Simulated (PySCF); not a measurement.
A PySCF script (with the pyscf-properties extension) for the NMR shieldings of SMILES C#[C][GeH2]/[C](=C/C)SC, C6H10GeS, on a GFN2-xTB geometry:

```python
import basis_set_exchange as bse
import numpy as np
from pyscf import gto, dft
from pyscf.prop import nmr

atoms = """
C     3.299122   -1.213293    0.159538
C     2.365778   -0.709687    0.727345
Ge    0.847645    0.097050    1.541337
C    -0.553922    0.450539    0.218037
C    -0.790110    1.701918   -0.176242
C    -1.853537    2.145420   -1.118869
S    -1.596492   -0.875355   -0.323945
C    -0.408020   -2.245130   -0.396887
H     4.125559   -1.653788   -0.322322
H     1.286957    1.404410    2.131541
H     0.381367   -0.823866    2.634716
H    -0.156828    2.487375    0.224096
H    -2.661754    2.630948   -0.571351
H    -2.269441    1.295832   -1.655845
H    -1.450353    2.866783   -1.828287
H     0.392503   -1.993242   -1.087008
H    -0.960077   -3.106334   -0.760915
H    -0.007157   -2.453264    0.593404
"""
names = dict.fromkeys(["C", "Ge", "S", "H"], "pcSseg-1")
basis = {el: gto.basis.parse(bse.get_basis(n, elements=[el], fmt="nwchem")) for el, n in names.items()}
mol = gto.M(atom=atoms, basis=basis, charge=0, verbose=0)
mf = dft.RKS(mol, xc="PBE0")
mf.grids.level = 2
mf.grids.alignment = dft.numint.BLKSIZE   # the property module wants whole blocks of grid points
mf.conv_tol = 1e-9
mf.kernel()

calc = nmr.RKS(mf)   # GIAO
C = mf.mo_coeff
Co = C[:, mf.mo_occ > 0]
resp = mf.gen_response(singlet=True, hermi=2)
def vind(x):   # induced exchange potential for any number of trial vectors
    d = np.einsum("pi,xij,qj->xpq", C, 2 * x.reshape(-1, C.shape[1], Co.shape[1]), Co, optimize=True)
    return np.einsum("xpq,pi,qj->xij", resp(d - d.transpose(0, 2, 1)), C, Co, optimize=True).ravel()
mo1, _ = nmr.rhf.solve_mo1(calc, with_cphf=vind)
sigma = calc.kernel(mo1)
for i, s in enumerate(sigma):   # ppm
    print("%2d %-2s %9.2f" % (i, mol.atom_pure_symbol(i), np.trace(s) / 3))
```

Task: What does it print?

Result: 
```
 0 C      81.67
 1 C      96.99
 2 Ge   1513.20
 3 C      44.69
 4 C      40.07
 5 C     167.22
 6 S     486.04
 7 C     162.68
 8 H      29.78
 9 H      27.40
10 H      26.97
11 H      25.45
12 H      30.00
13 H      28.85
14 H      29.88
15 H      28.95
16 H      29.61
17 H      28.99
```

These numbers come from an equivalent density-fitted implementation of the same equations, which agrees with the script to about 0.01 ppm for H and up to a few tenths of a ppm for heavy atoms, so last digits may differ.

Relativistic effects, spin–orbit coupling among them, are left out; they matter for Ge and for the light atoms bonded to it.

Size and cost of the density-fitted run: 217 basis functions, 57 s wall time on 1 thread of an Arm Neoverse V1, shared host; peak memory 1.1 GiB.
